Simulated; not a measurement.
PBE against PBE0 for MoF6. Each level is taken at its own relaxed geometries (where no basis is named, def2-TZVP with def2 ECPs; DFT functionals carry a dispersion term only where D3 is named).

The structure compared is the lowest at PBE0 among those that both levels reach and that pass the checks made (modes over 15 cm⁻¹, clear bonding, no singlet with degenerate open orbitals and, where defined, T1 under 0.022 for singlets or 0.03 for open shells and <S²> within 0.1 of the pure value). Its geometry at PBE0:

```xyz
7

Mo     0.0000     0.0000     0.0000
F      1.0981    -0.4666    -1.3705
F     -1.0983     0.4668     1.3703
F     -1.1431     0.7760    -1.1801
F     -0.8882    -1.5754    -0.1754
F      0.8886     1.5752     0.1755
F      1.1429    -0.7761     1.1803
```
Charge 0, spin multiplicity 1.

```json
[
 {"quantity": "mean F–Mo bond of the singlet (Å)", "PBE": "…", "r2SCAN": "1.829", "B3LYP (VWN5)": "1.831", "PBE0": "1.817"},
 {"quantity": "highest mode of the singlet (cm⁻¹)", "PBE": "…", "r2SCAN": "742", "B3LYP (VWN5)": "739", "PBE0": "762"},
 {"quantity": "harmonic zero-point energy of the singlet (kcal/mol)", "PBE": "…", "r2SCAN": "9.02", "B3LYP (VWN5)": "9.02", "PBE0": "9.19"}
]
```

Q: Estimate the withheld PBE values from the levels shown.

A: 
- mean F–Mo bond of the singlet (Å), PBE: 1.845
- highest mode of the singlet (cm⁻¹), PBE: 710
- harmonic zero-point energy of the singlet (kcal/mol), PBE: 8.72

PBE − PBE0: mean F–Mo bond of the singlet (Å) +0.028; highest mode of the singlet (cm⁻¹) -52; harmonic zero-point energy of the singlet (kcal/mol) -0.47.

From some starts the two end differently, for example:
- multiplicity 3: PBE gives same bonds, octahedral (D4h minimum); PBE0 gives same bonds, six-coordinate with largest angles of 165° and 163° (C2 minimum, +78.9 kcal/mol above the structure compared).

Open shells are unrestricted. Singlets are unrestricted at PBE, r2SCAN, B3LYP (VWN5), PBE0. Only some starts were tried; other isomers or loose complexes may lie lower. Multiplicity 5 is left out (unconverged or unlike at the two levels, or too high above the lowest end found). Modes are matched by rank, not by symmetry. The multiplicity alone is fixed; the levels may sit in different spatial states. 

PBE0 is itself an approximate functional, so these are differences between two approximations. Differences are taken before rounding.
Like structures have the same bonds, angles within 12° and torsions within 30°; open shells and d-metal species must also agree within 0.045 Å and 12 % in the top mode, and such a diatomic may not be both longer by over 0.015 Å and stiffer by over 3 % at one level, to screen out the grossest mismatches of electronic state.
Spin–orbit coupling is left out, which matters for heavy atoms.
Bonds are judged by distance (1.2 times the sum of covalent radii, 1.32 for bridging hydrogen, 1.5 where pieces are held stiffly; atoms across a flat four-ring of two O, N, S or halogen bridges, and doubly bridged s-block atoms, are not joined).
